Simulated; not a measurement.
Species: Ca3+. Configuration: [Ne] 3s2 3p5.

Calculated with a radial shooting solver on a logarithmic mesh with Libxc functionals: non-relativistic Kohn-Sham, SCAN, spin-unpolarised, spherical densities, point nucleus; meta-GGA in the generalised Kohn-Sham scheme.

Energy parts (eV):
| part | energy |
|---|---|
| total | -18369.514 |
| kinetic | 18353.083 |
| electron-nucleus | -42910.433 |
| Hartree | 7144.006 |
| exchange-correlation | -956.169 |

Orbitals (lengths in bohr, moments of r in powers of bohr; r(max) is where P^2 peaks):
1s: occ. 2; eigenvalue (eV) -3982.428; <r^4> 0.0001664; r(max) 0.05082
2s: occ. 2; eigenvalue (eV) -452.9421; <r^4> 0.04417; r(max) 0.3015
2p: occ. 6; eigenvalue (eV) -374.5647; <r^4> 0.03666; r(max) 0.2475
3s: occ. 2; eigenvalue (eV) -80.4490; <r^4> 3.393; r(max) 0.9872
3p: occ. 5; eigenvalue (eV) -60.2845; <r^4> 4.770; r(max) 1.028

The highest occupied level is 3p at -60.284 eV. The density falls to 0.001 e/bohr^3 at r = 2.80 bohr. For comparison, the ionisation energy in NIST's Atomic Spectra Database is 67.273 eV (semi-empirical). In exact Kohn-Sham theory the highest level is minus the ionisation energy, but local and semilocal functionals leave it too shallow, through self-interaction and a potential that decays too fast; potentials with the right tail come closer. Summed over all electrons, <r^2> = 12.54 bohr^2, which gives a Langevin (diamagnetic) susceptibility term of -9.93 x 10^-6 cm^3/mol.

Beside tabulated values, note that spin-unpolarised runs miss the spin-polarisation part of the exchange energy of open shells.

Empty levels of this run are not shown, since the potential may be unsettled where no density lies.

Time and hardware: the run behind this took 0.12 s (wall time) on one thread (processor not recorded).
